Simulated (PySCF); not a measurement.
PySCF input (M06-2X/def2-TZVPD):

```python
from pyscf import gto, scf, dft

mol = gto.M(
    atom='''
    Se   -0.00000000   -0.00000000   -0.68077172
    Cl    0.00000000    0.00000000    1.36154344
    ''',
    basis='def2-tzvpd',
    charge=1,
    spin=2,
    symmetry='C2v',
    verbose=4,
)

mf = dft.UKS(mol, xc='m062x').density_fit(auxbasis='def2-universal-jkfit')
mf.grids.level = 4
mf.conv_tol = 1e-9
mf.max_cycle = 100
mf.max_memory = 1500
mf.kernel()
if not mf.converged:
    mf = mf.newton()
    mf.kernel(mf.make_rdm1())
mf.analyze()
```

Output:

```
PySCF version 2.14.0

[INPUT] verbose = 4
[INPUT] num. atoms = 2
[INPUT] num. electrons = 50
[INPUT] charge = 1
[INPUT] spin (= nelec alpha-beta = 2S) = 2
[INPUT] symmetry C2v subgroup None
[INPUT] Mole.unit = angstrom
[INPUT] Symbol           X                Y                Z      unit          X                Y                Z       unit  Magmom
[INPUT]  1 Se     0.000000000000   0.000000000000  -0.680771720000 AA    0.000000000000   0.000000000000  -1.286472104149 Bohr   0.0
[INPUT]  2 Cl     0.000000000000   0.000000000000   1.361543440000 AA    0.000000000000   0.000000000000   2.572944208298 Bohr   0.0

nuclear repulsion = 149.763579051022
point group symmetry = Coov, use subgroup C2v
symmetry origin: [0. 0. 0.]
symmetry axis x: [1. 0. 0.]
symmetry axis y: [0. 1. 0.]
symmetry axis z: [0. 0. 1.]
num. orbitals of irrep A1 = 45
num. orbitals of irrep A2 = 10
num. orbitals of irrep B1 = 24
num. orbitals of irrep B2 = 24
number of shells = 35
number of NR pGTOs = 184
number of NR cGTOs = 103
basis = def2-tzvpd
ecp = {}

******** <class 'pyscf.df.df_jk.DFSymAdaptedUKS'> ********
method = DFSymAdaptedUKS
initial guess = minao
damping factor = 0
level_shift factor = 0
DIIS = <class 'pyscf.scf.diis.CDIIS'>
diis_start_cycle = 1
diis_space = 8
diis_damp = 0
SCF conv_tol = 1e-09
SCF conv_tol_grad = None
SCF max_cycles = 100
direct_scf = False
number electrons alpha = 26  beta = 24
XC library pyscf.dft.libxc version 7.1.2
    S. Lehtola, C. Steigemann, M. J. T. Oliveira, and M. A. L. Marques,  SoftwareX 7, 1–5 (2018)
XC functionals = m062x
    Y. Zhao and D. G. Truhlar,  Theor. Chem. Acc. 120, 215 (2008)
    Y. Zhao and D. G. Truhlar,  Theor. Chem. Acc. 120, 215 (2008)
radial grids:
    Treutler-Ahlrichs [JCP 102, 346 (1995); DOI:10.1063/1.469408] (M4) radial grids

becke partition: Becke, JCP 88, 2547 (1988); DOI:10.1063/1.454033
pruning grids: <function nwchem_prune>
grids dens level: 4
symmetrized grids: C2v
atomic radii adjust function: <function treutler_atomic_radii_adjust>
small_rho_cutoff = 0
Freeze 0 electrons in irreps []
    50 free electrons in irreps A1 A2 B1 B2
Set gradient conv threshold to 3.16228e-05
[...]
beta  HOMO (B1) = -0.681350465901172  LUMO (B1) = -0.380171910866149
  HOMO = -0.611624523961  LUMO = -0.380171910866  gap/eV = 6.29815
Extra cycle  E= -2861.41161946505  delta_E= -1.05e-11  |g|= 3.34e-06  |ddm|= 6.75e-06
converged SCF energy = -2861.41161946505  <S^2> = 2.0107754  2S+1 = 3.007175
**** SCF Summaries ****
Total Energy =                       -2861.411619465046897
Nuclear Repulsion Energy =             149.763579051021679
One-electron Energy =                -4261.428982020390322
Two-electron Energy =                 1250.253783504321746
Two-electron Coulomb Energy =         1365.441957670218926
DFT Exchange-Correlation Energy =     -115.188174165897067
HOMO-LUMO gap [eV] =                     6.298146400258879
Wave-function symmetry = A2
alpha occupancy for each irrep:     A1   A2   B1   B2
                                    13    1    6    6
beta  occupancy for each irrep:     A1   A2   B1   B2
                                    13    1    5    5
**** MO energy ****
alpha MO #1 (A1 #1), energy= -456.716977067276 occ= 1
alpha MO #2 (A1 #2), energy= -102.957230845834 occ= 1
alpha MO #3 (A1 #3), energy= -59.2793001489704 occ= 1
alpha MO #4 (B1 #1), energy= -53.3360068475456 occ= 1
alpha MO #5 (B2 #1), energy= -53.3360068475455 occ= 1
alpha MO #6 (A1 #4), energy= -53.3333313171162 occ= 1
alpha MO #7 (A1 #5), energy= -10.1157728808715 occ= 1
alpha MO #8 (A1 #6), energy= -8.51330926995083 occ= 1
alpha MO #9 (A1 #7), energy= -7.8366684124503 occ= 1
alpha MO #10 (B1 #2), energy= -7.83471937528473 occ= 1
alpha MO #11 (B2 #2), energy= -7.83471937528473 occ= 1
alpha MO #12 (B1 #3), energy= -6.44958946324382 occ= 1
alpha MO #13 (B2 #3), energy= -6.44958946324379 occ= 1
alpha MO #14 (A1 #8), energy= -6.44507759704034 occ= 1
alpha MO #15 (A1 #9), energy= -2.71724089797367 occ= 1
alpha MO #16 (A1 #10), energy= -2.7168988542935 occ= 1
alpha MO #17 (A2 #1), energy= -2.7168975867546 occ= 1
alpha MO #18 (B1 #4), energy= -2.7162248822927 occ= 1
alpha MO #19 (B2 #4), energy= -2.7162248822927 occ= 1
alpha MO #20 (A1 #11), energy= -1.26700252022423 occ= 1
alpha MO #21 (A1 #12), energy= -1.06125453498936 occ= 1
alpha MO #22 (A1 #13), energy= -0.758316508452594 occ= 1
alpha MO #23 (B1 #5), energy= -0.733939959562903 occ= 1
alpha MO #24 (B2 #5), energy= -0.7339399595629 occ= 1
alpha MO #25 (B1 #6), energy= -0.611624523960902 occ= 1
alpha MO #26 (B2 #6), energy= -0.611624523960897 occ= 1
alpha MO #27 (A1 #14), energy= -0.290425300567556 occ= 0
alpha MO #28 (A1 #15), energy= -0.146376759532362 occ= 0
alpha MO #29 (B1 #7), energy= -0.111706118333935 occ= 0
alpha MO #30 (B2 #7), energy= -0.111706118333927 occ= 0
alpha MO #31 (A1 #16), energy= -0.106200257526364 occ= 0
alpha MO #32 (A1 #17), energy= -0.0891549141553904 occ= 0
alpha MO #33 (A2 #2), energy= -0.0886689470565161 occ= 0
alpha MO #34 (A1 #18), energy= -0.0886687692427668 occ= 0
alpha MO #35 (B1 #8), energy= -0.0670449146381902 occ= 0
alpha MO #36 (B2 #8), energy= -0.0670449146381795 occ= 0
alpha MO #37 (B1 #9), energy= -0.044158302402888 occ= 0
alpha MO #38 (B2 #9), energy= -0.0441583024028862 occ= 0
alpha MO #39 (A1 #19), energy= 0.023933178100986 occ= 0
alpha MO #40 (A1 #20), energy= 0.0302026888100454 occ= 0
alpha MO #41 (A1 #21), energy= 0.0414038765387404 occ= 0
alpha MO #42 (A2 #3), energy= 0.0414043396597026 occ= 0
alpha MO #43 (A1 #22), energy= 0.0858276346906166 occ= 0
alpha MO #44 (B1 #10), energy= 0.0911941489935515 occ= 0
alpha MO #45 (B2 #10), energy= 0.0911941489935391 occ= 0
alpha MO #46 (B1 #11), energy= 0.128728464060986 occ= 0
alpha MO #47 (B2 #11), energy= 0.128728464060988 occ= 0
alpha MO #48 (A2 #4), energy= 0.143422074789065 occ= 0
alpha MO #49 (A1 #23), energy= 0.143425582468506 occ= 0
alpha MO #50 (A1 #24), energy= 0.191085235877271 occ= 0
alpha MO #51 (B1 #12), energy= 0.216760745911833 occ= 0
alpha MO #52 (B2 #12), energy= 0.216760745911836 occ= 0
alpha MO #53 (A1 #25), energy= 0.266972325188853 occ= 0
alpha MO #54 (B1 #13), energy= 0.366813724388029 occ= 0
alpha MO #55 (B2 #13), energy= 0.366813724388042 occ= 0
alpha MO #56 (A1 #26), energy= 0.403141553488555 occ= 0
alpha MO #57 (A2 #5), energy= 0.40315509971403 occ= 0
alpha MO #58 (A1 #27), energy= 0.420523106483311 occ= 0
alpha MO #59 (B1 #14), energy= 0.449689604813013 occ= 0
alpha MO #60 (B2 #14), energy= 0.449689604813008 occ= 0
alpha MO #61 (A1 #28), energy= 0.46333702215405 occ= 0
alpha MO #62 (A1 #29), energy= 0.606057056623527 occ= 0
alpha MO #63 (A1 #30), energy= 0.909601655493134 occ= 0
alpha MO #64 (B1 #15), energy= 0.98191101627113 occ= 0
alpha MO #65 (B2 #15), energy= 0.981911016271113 occ= 0
alpha MO #66 (A2 #6), energy= 0.996615139839583 occ= 0
alpha MO #67 (A1 #31), energy= 0.996671770231066 occ= 0
alpha MO #68 (B1 #16), energy= 1.01498561381598 occ= 0
alpha MO #69 (B2 #16), energy= 1.01498561381599 occ= 0
alpha MO #70 (A1 #32), energy= 1.0201026148437 occ= 0
alpha MO #71 (A2 #7), energy= 1.02012731741649 occ= 0
alpha MO #72 (A1 #33), energy= 1.06608283042667 occ= 0
alpha MO #73 (B1 #17), energy= 1.18954268323543 occ= 0
alpha MO #74 (B2 #17), energy= 1.18954268323543 occ= 0
alpha MO #75 (B1 #18), energy= 1.20567729435205 occ= 0
alpha MO #76 (B2 #18), energy= 1.20567729435203 occ= 0
alpha MO #77 (A1 #34), energy= 1.25796166238708 occ= 0
alpha MO #78 (A1 #35), energy= 1.68595196902995 occ= 0
alpha MO #79 (A2 #8), energy= 1.69206979518254 occ= 0
alpha MO #80 (A1 #36), energy= 1.69209731813439 occ= 0
alpha MO #81 (B1 #19), energy= 1.73291236473652 occ= 0
alpha MO #82 (B2 #19), energy= 1.73291236473652 occ= 0
alpha MO #83 (A1 #37), energy= 1.79357405388406 occ= 0
alpha MO #84 (B1 #20), energy= 1.83860912642118 occ= 0
alpha MO #85 (B2 #20), energy= 1.83860912642117 occ= 0
alpha MO #86 (A1 #38), energy= 1.8746226933284 occ= 0
alpha MO #87 (A2 #9), energy= 1.87466102348672 occ= 0
alpha MO #88 (B1 #21), energy= 2.06323324489775 occ= 0
alpha MO #89 (B2 #21), energy= 2.06323324489781 occ= 0
alpha MO #90 (A1 #39), energy= 2.15997393380585 occ= 0
alpha MO #91 (B1 #22), energy= 2.21189812978217 occ= 0
alpha MO #92 (B2 #22), energy= 2.21189812978218 occ= 0
alpha MO #93 (A1 #40), energy= 2.90560418256591 occ= 0
alpha MO #94 (A2 #10), energy= 3.22342118382625 occ= 0
alpha MO #95 (A1 #41), energy= 3.22354690562434 occ= 0
alpha MO #96 (B1 #23), energy= 3.34134494046926 occ= 0
alpha MO #97 (B2 #23), energy= 3.34134494046923 occ= 0
alpha MO #98 (A1 #42), energy= 3.61343587156173 occ= 0
alpha MO #99 (A1 #43), energy= 6.38222801457707 occ= 0
alpha MO #100 (B1 #24), energy= 10.575410187329 occ= 0
alpha MO #101 (B2 #24), energy= 10.5754101873291 occ= 0
alpha MO #102 (A1 #44), energy= 10.9245145286659 occ= 0
[...]
```

This state (charge 1, triplet) is run at the relaxed geometry of singlet SeCl⁺ (B3LYP-D3(BJ)/def2-TZVP). With two electrons in the π* pair, as in O₂ and SO, the triplet (³Σ⁻) is the expected ground state.
